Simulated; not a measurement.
`[AlH2][InH][Cl]` + `O/C=N/CF` → `O/C=N/[CH2][AlH2]` + `[F][InH][Cl]`  (formal exchange of groups at the Al–In bond)

Gas-phase electronic energies from the program, PBE0-D4/def2-TZVP geometries. CCSD(T)/CBS is the MP2 limit (def2-TZVPP, def2-QZVPP) plus CCSD(T) − MP2 in def2-TZVPP, frozen cores. Double bonds are as drawn, so ΔE can hold a change between cis and trans. DFT in def2-TZVPP. B3LYP here is the variant with VWN-RPA as its local correlation; programs differ in this. Elements past krypton have def2 core potentials. For In outer-core shells are correlated without core-valence functions, which leaves a few kJ/mol of doubt a bond. Each species was taken in one conformer, which may not be the lowest.

`[AlH2][InH][Cl]`:

Cartesian coordinates in Å:
```
Al -1.054 -0.477 -0.828
In 0.886 0.782 0.482
Cl 1.618 -0.779 2.121
H -2.551 -0.378 -0.311
H -0.704 -1.378 -2.086
H 1.805 2.229 0.622
```

`O/C=N/CF`:

Cartesian coordinates in Å:
```
O 0.266 -1.550 -1.623
C -0.169 -0.578 -0.815
N 0.498 -0.183 0.173
C 0.015 0.845 1.009
F -1.225 1.349 0.637
H 1.127 -1.835 -1.287
H -1.141 -0.199 -1.126
H -0.088 0.467 2.031
H 0.717 1.684 1.001
```

`O/C=N/[CH2][AlH2]`:

```xyz
11

O    -0.617    0.873   -2.610
C    -0.772    0.582   -1.310
N    -0.173   -0.366   -0.748
C    -0.356   -0.593    0.663
Al    1.294   -0.212    1.679
H     0.017    0.233   -2.962
H    -1.477    1.269   -0.831
H    -0.597   -1.650    0.828
H    -1.202   -0.025    1.092
H     1.445   -0.804    3.148
H     2.436    0.694    1.052
```

`[F][InH][Cl]`:

Z-matrix (Å, degrees):
```
In
F 1 1.939
Cl 1 2.305 2 109.3
H 1 1.688 2 121.8 3 -180.0
```

```csv
level,ΔE (kJ/mol),difference from CCSD(T)/CBS
PBE-D4,-43.2,13.9
r2SCAN-D4,-49.1,8.0
PBE0-D4,-39.4,17.7
B3LYP-D4,-47.4,9.7
ωB97X-V,-50.1,7.0
ωB97M-V,-51.9,5.2
PBE,-41.6,15.5
r2SCAN,-48.5,8.6
B3LYP,-44.8,12.3
HF/def2-TZVPP,-36.2,20.9
MP2/def2-TZVPP,-59.9,-2.8
SCS-MP2/def2-TZVPP,-56.1,1.0
HF/def2-QZVPP,-40.2,16.9
SCS-MP2/def2-QZVPP,-62.0,-4.9
MP2/CBS(def2),-67.5,-10.4
CCSD/CBS(def2),-53.8,3.3
CCSD(T)/CBS,-57.1,0
```

Largest T1 diagnostic among the species: 0.015.

From PBE to PBE0 (25 % exact exchange), in def2-TZVPP and without D4, ΔE moves by +3.5 kJ/mol. In def2-TZVPP, CCSD(T) changes the Hartree–Fock value by −13.2 kJ/mol (the triples alone add −3.3 kJ/mol) and MP2 changes it by −23.6 kJ/mol.

CCSD(T)/CBS has its own doubt, a few kJ/mol and more with outer-core shells, so smaller differences from it don't rank the levels.

Wall times of runs on species here (4 to 11 atoms): PBE-D4/def2-TZVPP single point (4 runs), 0.9 to 2.9 s each on 2 to 4 threads; B3LYP-D4/def2-TZVPP single point (4 runs), 1.3 to 4.8 s each on 2 to 4 threads; wB97X-V/def2-TZVPP single point (4 runs), 2.3 to 9 s each on 2 to 4 threads; wB97M-V/def2-TZVPP single point (4 runs), 3.3 to 12 s each on 2 to 4 threads; PBE0-D4/def2-TZVP relaxation (4 runs), 4.7 to 98 s each on 2 to 4 threads; PBE0-D4/def2-TZVP vibrational analysis (3 runs), 14 s to 2.2 min each on 2 threads. They ran on various Arm Neoverse and Intel Xeon processors (where recorded). Some hosts were shared, so the times are rough. The program was a development build.
